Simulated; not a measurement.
Results of a calculation; reference values are marked as such.
Species: No10+. Configuration: [Rn] 5f6 (the NIST ground configuration). Code: a radial shooting solver on a logarithmic mesh with Libxc functionals. Model: scalar-relativistic Kohn-Sham, exchange-only LDA, spin-polarised, spherical densities, point nucleus; open shells are filled with parallel spins first (spin-orbit coupling, left out, can overturn this in heavy ions). Some entries of the table are withheld. Estimate them.

| orbital | occ. | eigenvalue (eV) | <r> (bohr) | r(max) (bohr) |
|---|---|---|---|---|
| 1s down | 1 | -150552.4 | 0.01158 | 0.006602 |
| 1s up | 1 | -150552.4 | 0.01158 | 0.006602 |
| 2s up | 1 | -29484.99 | 0.04859 | 0.04074 |
| 2s down | 1 | -29484.91 | 0.04859 | 0.04074 |
| 2p up | 3 | -23438.94 | 0.04693 | 0.03614 |
| 2p down | 3 | -23438.85 | 0.04693 | 0.03614 |
| 3s up | 1 | -7820.865 | 0.1259 | 0.1164 |
| 3s down | 1 | -7819.568 | 0.1259 | 0.1164 |
| 3p up | 3 | -6183.757 | 0.1329 | 0.1222 |
| 3p down | 3 | -6182.380 | 0.1329 | 0.1222 |
| 3d up | 5 | -5001.479 | 0.1217 | 0.1004 |
| 3d down | 5 | -5000.346 | 0.1216 | 0.1004 |
| 4s up | 1 | -2243.433 | 0.2698 | 0.2580 |
| 4s down | 1 | -2242.473 | 0.2698 | 0.2580 |
| 4p up | 3 | -1711.664 | 0.2960 | 0.2816 |
| 4p down | 3 | -1710.759 | 0.2960 | 0.2816 |
| 4d up | 5 | -1261.440 | 0.3056 | 0.2840 |
| 4d down | 5 | -1260.431 | 0.3055 | 0.2840 |
| 4f up | 7 | -812.4066 | 0.2942 | 0.2416 |
| 4f down | 7 | -811.0240 | 0.2940 | 0.2417 |
| 5s up | 1 | -664.4115 | 0.5419 | 0.5217 |
| 5s down | 1 | -660.3186 | 0.5407 | 0.5209 |
| 5p up | 3 | -490.7092 | 0.6143 | 0.5862 |
| 5p down | 3 | -485.7747 | 0.6131 | 0.5850 |
| 5d up | 5 | -331.6120 | 0.6953 | 0.6480 |
| 5d down | 5 | -326.2475 | 0.6947 | 0.6464 |
| 6s up | 1 | -226.8826 | 1.082 | 1.036 |
| 6s down | 1 | -222.8009 | 1.090 | 1.039 |
| 5f up | 6 | -180.7692 | 0.8461 | 0.7402 |
| 5f down | 0 | -175.5350 | 0.8513 | 0.7393 |
| 6p up | 3 | -174.8579 | 1.265 | (1) |
| 6p down | 3 | -171.9042 | 1.278 | (2) |

Answer. 
(1) 6p up r(max) (bohr): 1.205
(2) 6p down r(max) (bohr): 1.213

The calculation behind this took 0.36 s of wall time on one thread (processor not recorded).
